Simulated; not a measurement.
`[OH][AlH][BH][SeH]` + `C[O][GeH2][CH3]` → `C[O][GeH]([CH3])[SeH]` + `[BH2][AlH][OH]`  (formal exchange of groups at the Se–B bond)

Calculated with an electronic-structure code (gas phase, PBE0-D4/def2-TZVP geometries, no zero-point term in ΔE). CCSD(T)/CBS adds triple-zeta CCSD(T) − MP2 to the extrapolated MP2 energy (def2 sets, frozen cores). DFT in def2-TZVPP. For Ge, Se outer-core shells are correlated without core-valence functions, which leaves a few kJ/mol of doubt a bond. Scalar relativity is left out up to krypton. Each species was taken in one conformer, which may not be the lowest.

```
             level  ΔE (kJ/mol)
            B2PLYP         43.0
              PBE0         47.9
   CCSD/def2-TZVPP         40.3
CCSD(T)/def2-TZVPP         44.4
     HF/def2-QZVPP         22.3
    MP2/def2-QZVPP         42.7
      HF/CBS(def2)         22.3
    CCSD/CBS(def2)         40.2
```

Question: What does CCSD(T)/CBS give? (An estimate is asked.)

Answer: Computed: +44.3 kJ/mol. The listed levels differ from it by -1.3, 3.6, -4.0, 0.1, -22.0, -1.6, -22.0, -4.1 kJ/mol.

Largest T1 diagnostic among the species: 0.014.

The D4 term adds −3.8 kJ/mol with B3LYP and −2.5 kJ/mol with PBE0; it sums over pairs of atoms, weighted by their polarisabilities, and B3LYP, whose exchange is more repulsive, gets the larger term. From PBE to PBE0 (25 % exact exchange), in def2-TZVPP and without D4, ΔE moves by −6.3 kJ/mol.

B3LYP here is the variant with VWN-RPA as its local correlation; programs differ in this.

CCSD(T)/CBS has its own doubt, a few kJ/mol and more with outer-core shells, so smaller differences from it don't rank the levels.

Wall-clock times of runs on species here (7 to 13 atoms): PBE0-D4/def2-TZVPP single point (4 runs), 1.8 to 15 s each on 2 to 4 threads, plus one NVIDIA H100 GPU for one of the runs; PBE0-D4/def2-TZVP vibrational analysis (3 runs), 46 s to 1.9 min each on 2 to 4 threads. They ran on various AMD EPYC, Arm Neoverse and Intel Xeon processors. The hosts and some GPUs were shared with other jobs. The program was a development build.
